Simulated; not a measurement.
Reactions of CH7Cl2NSi2 (`C[SiH](Cl)N[SiH2]Cl`).

Isolated molecules relaxed with PBE0-D4/def2-TZVP; ΔE leaves out vibrations. CBS: MP2 limit from def2 TZ/QZ plus the TZ coupled-cluster correction, frozen cores. This one scheme is used for every species. Functionals use def2-TZVPP. No spin–orbit coupling; open shells (•) take unrestricted orbitals. For Ge outer-core shells are correlated without core-valence functions, which leaves a few kJ/mol of doubt a bond. Scalar relativity is left out up to krypton. Each species was taken in one conformer, which may not be the lowest.

| reaction | PBE0-D4 (eV) | ωB97X-V (eV) | CCSD/CBS(def2) (eV) | CCSD(T)/CBS(def2) (eV) |
| --- | --- | --- | --- | --- |
| `C[SiH](Cl)N[SiH2]Cl` → `[CH3]`• + `Cl[SiH]N[SiH2]Cl`• | 4.11 | 4.31 | 4.20 | 4.28 |
| `C[SiH](Cl)N[SiH2]Cl` + `[AlH2][NH][AlH2]` → `[AlH2][NH][SiH2]Cl` + `C[SiH](Cl)[NH][AlH2]` | -0.08 | -0.09 | -0.10 | -0.09 |
| `C[SiH](Cl)N[SiH2]Cl` + `BN(B)CC` → `BN(CC)[SiH2]Cl` + `BN[SiH](C)Cl` | -0.15 | -0.14 | -0.12 | -0.14 |
| `C[SiH](Cl)N[SiH2]Cl` → `CN([SiH2]Cl)[SiH2]Cl` | 0.97 | 0.94 | 0.97 | 0.96 |
| `C[SiH](Cl)N[SiH2]Cl` + `[SH][GeH2][Cl]` → `Cl[SiH2][S][GeH2][Cl]` + `C[SiH](N)Cl` | -0.04 | 0.03 | 0.03 | 0.01 |
| `C[SiH](Cl)N[SiH2]Cl` + `O[SiH2]F` → `F[SiH2]O[SiH2]Cl` + `C[SiH](N)Cl` | -0.45 | -0.50 | -0.53 | -0.50 |
| `C[SiH](Cl)N[SiH2]Cl` + `[AlH2][SH]` → `C[SiH](S)Cl` + `[AlH2][NH][SiH2]Cl` | 0.24 | 0.24 | 0.24 | 0.23 |
| `C[SiH](Cl)N[SiH2]Cl` + `B[SiH2]F` → `B[SiH](C)Cl` + `F[SiH2]N[SiH2]Cl` | -0.03 | -0.02 | -0.04 | -0.04 |
| `C[SiH](Cl)N[SiH2]Cl` + `B[Si](F)(F)F` → `F[Si](F)(F)[SiH2]Cl` + `BN[SiH](C)Cl` | -0.86 | -0.77 | -0.71 | -0.74 |
| `C[SiH](Cl)N[SiH2]Cl` + `BO[SiH](O)F` → `O[SiH](F)O[SiH2]Cl` + `BN[SiH](C)Cl` | -0.57 | -0.57 | -0.58 | -0.58 |

Largest T1 diagnostic: 0.013, for `BO[SiH](O)F`.

Wall times of runs on species here (4 to 15 atoms): PBE0-D4/def2-TZVPP single point (24 runs), 0.35 to 15 s each on 2 to 4 threads, plus one NVIDIA H100 GPU for 4 of the runs; PBE0-D4/def2-TZVP vibrational analysis (17 runs), 3.1 s to 3.2 min each on 2 to 4 threads, plus one NVIDIA H100 GPU for one of the runs. They ran on various AMD EPYC, Arm Neoverse and Intel Xeon processors (where recorded). Some hosts and some GPUs were shared, and the program was a development build.
